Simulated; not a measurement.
Results of a calculation; reference values are marked as such.
Bh III, configuration [Rn] 5f14 6d3 7s1 7p1 (not the ground configuration).

Code: a radial shooting solver on a logarithmic mesh with Libxc functionals. Model: scalar-relativistic Kohn-Sham, PBEsol, spin-unpolarised, spherical densities, finite nucleus; Fermi nuclear charge, rms radius 5.97 fm (estimated from 0.836 A^(1/3) + 0.57 fm).

Energy parts (eV):
part                       energy
total                 -1128433.74
kinetic                1438975.36
electron-nucleus      -2956492.25
Hartree                 405823.88
exchange-correlation    -16740.74

Orbitals (lengths in bohr, moments of r in powers of bohr):
orbital  occ.  eigenvalue (eV)       <r^4>      <r>      <r^2>
1s          2        -169834.4   8.315e-08  0.01069  0.0001650
2s          2        -33829.49  0.00001045  0.04484   0.002414
2p          6        -26230.49  0.00001161  0.04412   0.002397
3s          2        -8959.953   0.0003693   0.1165    0.01560
3p          6        -6917.208   0.0005121   0.1247    0.01808
3d         10        -5551.063   0.0004076   0.1146    0.01533
4s          2        -2502.144    0.006977   0.2490    0.06999
4p          6        -1839.616     0.01077   0.2758    0.08635
4d         10        -1319.218     0.01312   0.2847    0.09310
4f         14        -817.4165     0.01240   0.2720    0.08548
5s          2        -630.7097      0.1055   0.4965     0.2756
5p          6        -413.2466      0.1872   0.5696     0.3641
5d         10        -228.3927      0.3376   0.6490     0.4776
6s          2        -120.3795       2.134    1.050      1.228
6p          6         -66.1447       5.495    1.315      1.938
5f         14         -59.0404       1.167   0.8278     0.8074
7s          1         -24.9206       71.04    2.514      7.036
6d          3         -24.5164       28.17    1.909      4.170
7p          1         -15.0513       225.0    3.346      12.48

The highest occupied level is 7p at -15.051 eV. Summed over all electrons, <r^2> = 68.02 bohr^2, which gives a Langevin (diamagnetic) susceptibility term of -53.9 x 10^-6 cm^3/mol. The density falls to 0.001 e/bohr^3 at r = 4.44 bohr. The electron density at the nucleus is 2.563e+07 e/bohr^3 (large components only).

The run behind this took 0.2 s of wall time on one thread of AMD EPYC 7R43. The host was shared with other jobs, which can slow a run.
